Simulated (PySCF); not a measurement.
Finite-field polarisability of Sr²⁺ (strontium, charge +2)

[Kr], closed-shell 1S. Calculation: PySCF 2.14, in aug-cc-pwCVTZ-X2C; scalar relativity by spin-free X2C-1e. Frozen: [Ar] 3d10. Energy changes in a uniform field (μhartree):

```
axis  F (au)        HF       MP2      CCSD   CCSD(T)
   x  0.0059  -100.836  -101.663  -101.654  -101.758
   x  0.0118  -403.381  -406.694  -406.656  -407.072
```

(1) Derive α along x at CCSD(T) from the two fields.

(2) And the mean polarisability at each level?

Answers

(1) With ΔE = −αF²/2 − γF⁴/24, α = −(16 ΔE(F) − ΔE(2F))/(6F²) = 5.846 bohr³.

(2) HF 5.793, MP2 5.841, CCSD 5.840, CCSD(T) 5.846 bohr³.
